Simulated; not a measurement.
All-electron atom: At2+ in [Hg] 6p3. Method: non-relativistic Kohn-Sham, LDA (Slater exchange, Perdew-Wang correlation), spin-polarised, spherical densities, point nucleus; open shells are filled with parallel spins first (spin-orbit coupling, left out, can overturn this in heavy ions); relativity is left out, which matters for an element this heavy; computed with a radial shooting solver on a logarithmic mesh with Libxc functionals.

Normalised radial functions P(r) = r R(r), r in bohr:

r	5p down	5d up	6p up
0.003095	0.0120	0.0002	0.0044
0.004194	0.0210	0.0004	0.0076
0.005639	0.0357	0.0010	0.0130
0.007642	0.0601	0.0025	0.0218
0.01027	0.0968	0.0056	0.0351
0.01392	0.1510	0.0125	0.0548
0.01887	0.2210	0.0272	0.0801
0.02537	0.2927	0.0552	0.1061
0.03439	0.3381	0.1070	0.1225
0.04623	0.3023	0.1872	0.1093
0.06266	0.1280	0.2942	0.0458
0.08492	-0.1753	0.3850	-0.0643
0.1142	-0.4409	0.3722	-0.1599
0.1547	-0.4027	0.1599	-0.1435
0.2097	0.0774	-0.2332	0.0335
0.2819	0.6127	-0.5494	0.2234
0.3821	0.5669	-0.4606	0.1870
0.5137	-0.2034	0.0979	-0.1116
0.6962	-1.0469	0.7850	-0.3720
0.9436	-1.2006	1.0907	-0.2375
1.269	-0.7634	0.9043	0.2233
1.719	-0.2826	0.4998	0.6560
2.33	-0.0582	0.1830	0.7443
3.133	-0.0063	0.0426	0.5144
4.246	-0.0003	0.0050	0.2129
5.708	0.0000	0.0003	0.0505
7.736	0.0000	0.0000	0.0055

5p down: eigenvalue -128.08 eV, 3 radial nodes at r = 0.0720, 0.202, 0.482 bohr, <r> = 0.933 bohr, 90 % of the charge inside 1.34 bohr. 5d up: eigenvalue -63.458 eV, 2 radial nodes at r = 0.177, 0.493 bohr, <r> = 1.11 bohr, 90 % of the charge inside 1.64 bohr. 6p up: eigenvalue -23.826 eV, 4 radial nodes at r = 0.0718, 0.200, 0.467, 1.11 bohr, <r> = 2.40 bohr, 90 % of the charge inside 3.45 bohr.

Timing: the run behind this took 0.45 s on one thread (processor not recorded).
